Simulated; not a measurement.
Input and output for C3H6BF, SMILES `BC1(F)CC1`.

```yaml
crystal:
  periodic: [false, false, false]
  atoms:
    - {symbol: B, position_ang: [-0.018550, 1.544525, 0.205456]}
    - {symbol: C, position_ang: [-0.349181, 0.229180, -0.325206]}
    - {symbol: F, position_ang: [-1.267725, 0.143151, -1.271594]}
    - {symbol: C, position_ang: [-0.319387, -0.940368, 0.549455]}
    - {symbol: C, position_ang: [0.685776, -0.795214, -0.439388]}
    - {symbol: H, position_ang: [0.781737, 1.598972, 1.026606]}
    - {symbol: H, position_ang: [-0.534115, 2.492940, -0.177238]}
    - {symbol: H, position_ang: [-1.087068, -1.614762, 0.359976]}
    - {symbol: H, position_ang: [-0.083208, -0.796495, 1.550334]}
    - {symbol: H, position_ang: [1.653784, -0.545609, -0.158448]}
    - {symbol: H, position_ang: [0.600623, -1.371137, -1.300271]}
basis:
  gaussian: {orbitals: x2c-TZVPPall}
magnetization: {spin_polarized: false, initial_magnetization: 2}
hamiltonian: {xc: {name: PBEsol}, dispersion: d3bjatm}
output: {forces: true}
```

```sh
$ dft run in.yaml --threads 4 --pin off --events-out ev --progress --plain --max-ram 10444MiB
```

Shortened log:

```
Functional definition: PBEsol
1220 factors; their error is unknown
mean field evaluation 1: about -6547.5567 eV, gradient 8.6e1 eV
mean field evaluation 2: about -6498.0035 eV, gradient 1.7e2 eV
mean field evaluation 4: about -6563.5323 eV, gradient 3.5e1 eV
mean field evaluation 8: about -6567.5441 eV, gradient 5.2e0 eV
mean field evaluation 16: about -6567.6377 eV, gradient 2.0e-1 eV
mean field evaluation 32: about -6567.6092 eV, gradient 1.7e-5 eV
mean field -6567.60916312 eV, -241.3551850594 hartree, gradient 3.5e-6 eV, S^2 2.000000; 8 other end points of the search recorded, 0 dependent functions left out
reference -6567.60920960 eV, -241.3551867673 hartree; 20, 18 occupied and 219, 221 virtual orbitals, 1220 factors
Total energy: -6567.67833221 eV, -241.3577269766 hartree
Relativity: scalar
Atom 0 at    -0.018550     1.544525     0.205456 Å, force     2.373926     1.482015     2.640041 eV/Å
Atom 1 at    -0.349181     0.229180    -0.325206 Å, force    -1.731130    -1.646251    -2.043537 eV/Å
Atom 2 at    -1.267725     0.143151    -1.271594 Å, force    -1.365731    -0.327472    -1.431542 eV/Å
Atom 3 at    -0.319387    -0.940368     0.549455 Å, force    -2.482481     0.099142     2.468871 eV/Å
Atom 4 at     0.685776    -0.795214    -0.439388 Å, force     2.410047     0.837875    -2.387277 eV/Å
Atom 5 at     0.781737     1.598972     1.026606 Å, force     0.990576     0.395044     1.066318 eV/Å
Atom 6 at    -0.534115     2.492940    -0.177238 Å, force    -1.409495     1.514511    -1.211414 eV/Å
Atom 7 at    -1.087068    -1.614762     0.359976 Å, force    -1.565832    -1.497718    -0.183856 eV/Å
Atom 8 at    -0.083208    -0.796495     1.550334 Å, force     0.739720     0.114013     2.039240 eV/Å
Atom 9 at     1.653784    -0.545609    -0.158448 Å, force     1.996752     0.295983     0.808373 eV/Å
Atom 10 at     0.600623    -1.371137    -1.300271 Å, force     0.043647    -1.267142    -1.765219 eV/Å
Dipole moment:     0.075471    -0.716968    -0.027692 e Å
```

Hardware: 4 threads of an Arm Neoverse V2 on a shared host. Wall time 17 s, peak host memory 0.85 GiB.
